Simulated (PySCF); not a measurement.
At(2+) (astatine, charge +2): UHF calculation

Configuration: [Xe] 4f14 5d10 6s2 6p3, high-spin 4S determinant. Computed with PySCF 2.14 in cc-pVTZ-PP with ECP60MDF (5s4p3d1f, 39 functions), with scalar relativity through the core potential.

```
Total energy             : -260.415191 hartree
One-electron energy      : -437.6063 hartree
Hartree (Coulomb) energy : 195.0654 hartree
Exchange energy          : -17.8743 hartree
⟨S²⟩                     : 3.7536
⟨L²⟩                     : 0.000
Sum of ⟨r⟩               : 29.38 bohr
Sum of ⟨r²⟩              : 48.47 bohr²
Time after the integrals : 0.12 s of wall time on 1 thread of Neoverse-V2 (shared host)
```

```csv
shell,electrons,mean orbital energy (hartree),"rms radius, mean of both spins (bohr)"
5s α,1,-8.52104,0.851
5s β,1,-8.49324,0.851
5p α,3,-5.80789,0.960
5p β,3,-5.78522,0.960
5d α,5,-2.52871,1.20
5d β,5,-2.50380,1.20
6s α,1,-1.68995,2.04
6s β,1,-1.42212,2.04
6p α,3,-1.05194,2.51
```

Energies and moments cover only the electrons outside the core potential. Spin-orbit coupling, which splits the p, d and f shells strongly at this Z, is absent. Spin-orbit coupling is strong in this species (close to jj coupling), so the high-spin LS determinant is a model state, not a physical level.
